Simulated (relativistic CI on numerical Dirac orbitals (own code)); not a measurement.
Cm XIX: q coefficients and field-shift factors

Computed by Dirac-Coulomb-Breit CI, separate exchange-only KLI orbitals for each configuration, derivatives by finite differences, unscaled Slater integrals, QED left out (own radial code, finite nucleus).

Configurations in the expansion (outside the closed core [Kr] 4d10 4f14 5s2): 5p6 5d10, 5p6 5d9 5f, 5p6 5d9 6s, 5p6 5d9 6p, 5p5 5d10 5f. Double excitations out of closed p, d and f shells are left out; levels of such configurations are missing from the list, as are those of other unlisted configurations, and high levels can miss mixing partners.

With x = (α/α₀)² − 1 an excitation energy changes as ω = ω₀ + qx; K = 2q/ω₀ is the relative enhancement. Terms are leading LS components, so labels can repeat. The field-shift factor is F = δν/δ⟨r²⟩ for the transition from the lowest level.

Lowest level 5p6 5d10 1S_0.

| Level | ω₀ (cm⁻¹) | q (cm⁻¹) | F (GHz/fm²) |
| --- | --- | --- | --- |
| 5p6 5d9 6s 3D_3 | 842957 | -471700 | 1680 |
| 5p6 5d9 6s 1D_2 | 851158 | -465800 | 1660 |
| 5p6 5d9 6s 3D_1 | 942550 | -372600 | 1690 |
| 5p6 5d9 6s 3D_2 | 948317 | -369400 | 1680 |
| 5p6 5d9 5f 3P°_0 | 983088 | -16070 | 70.1 |
| 5p6 5d9 5f 3P°_1 | 993988 | -12430 | 71.5 |
| 5p6 5d9 5f 3P°_2 | 1013154 | -13850 | 76.1 |
| 5p6 5d9 5f 3H°_5 | 1016455 | -16150 | 71.6 |
| 5p6 5d9 5f 3H°_6 | 1025020 | -2253 | 76.1 |
| 5p6 5d9 5f 3F°_3 | 1028668 | -21360 | 76.1 |
| 5p6 5d9 5f 1D°_2 | 1032040 | -6678 | 75.4 |
| 5p6 5d9 5f 3G°_4 | 1033429 | -15500 | 72.4 |
| 5p6 5d9 5f 3F°_4 | 1046712 | -2324 | 77 |
| 5p6 5d9 5f 3G°_5 | 1054868 | -2702 | 77.4 |
| 5p6 5d9 5f 1F°_3 | 1060739 | -2497 | 77.4 |
| 5p6 5d9 5f 3D°_1 | 1073839 | 29330 | 81.4 |
| 5p6 5d9 6p 3P°_2 | 1082638 | -399100 | 296 |
| 5p6 5d9 6p 3F°_3 | 1086945 | -399500 | 296 |
| 5p6 5d9 5f 3H°_4 | 1111703 | 79500 | 86.2 |
| 5p6 5d9 5f 1D°_2 | 1115815 | 77400 | 91.7 |
| 5p6 5d9 5f 3F°_2 | 1126977 | 84540 | 91.7 |
| 5p6 5d9 5f 1H°_5 | 1136560 | 94230 | 91.5 |
| 5p6 5d9 5f 3G°_3 | 1141132 | 84160 | 89.3 |

At this charge energies of transitions that change n are usually good to better than 1 %, and those within a shell (Δn = 0) to a few per cent.

Problem. Which transition from the lowest level has the largest |K|?

Solution. 5p6 5d9 6s 3D_3 at 842957 cm⁻¹, K = -1.12.
